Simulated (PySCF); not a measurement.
B(H)2(Me)(NH3) (CH8BN), SMILES CB.N (of its parts, which are bonded in the computed structure), neutral, multiplicity 1.

The structure is a stationary point at B3LYP-D3(BJ)/def2-SVP.

Calculation: TDA-B3LYP/def2-SVPD run with PySCF.

Vertical excitations. The molecule is in vacuum. State labels are in the subgroup Cs.

| state | symmetry | energy (eV) | λ (nm) | f | main pairs |
|---|---|---|---|---|---|
| S1 | A" | 5.78 | 215 | 0.001 | HOMO→LUMO 100 % |
| S2 | A' | 6.15 | 202 | 0.003 | HOMO−1→LUMO 100 % |
| S3 | A" | 7.38 | 168 | 0.006 | HOMO→LUMO+1 99 % |
| S4 | A' | 7.57 | 164 | 0.080 | HOMO−2→LUMO 77 % |
| S5 | A" | 7.65 | 162 | 0.042 | HOMO→LUMO+2 100 % |
| S6 | A' | 7.67 | 162 | 0.023 | HOMO→LUMO+3 76 %, HOMO−1→LUMO+1 21 % |
| S7 | A' | 7.81 | 159 | 0.101 | HOMO−1→LUMO+1 68 %, HOMO−2→LUMO 18 %, HOMO→LUMO+3 12 % |
| S8 | A" | 7.99 | 155 | 0.026 | HOMO−1→LUMO+3 99 % |
| S9 | A' | 8.07 | 154 | 0.029 | HOMO−1→LUMO+2 98 % |
| S10 | A" | 8.42 | 147 | 0.073 | HOMO→LUMO+4 99 % |
| T1 | A" | 5.69 | 218 | 0 | HOMO→LUMO 99 % |
| T2 | A' | 6.06 | 205 | 0 | HOMO−1→LUMO 99 % |
| T3 | A" | 7.31 | 170 | 0 | HOMO→LUMO+1 97 % |
| T4 | A' | 7.36 | 169 | 0 | HOMO−2→LUMO 95 % |
Triplets are in the Tamm–Dancoff approximation.
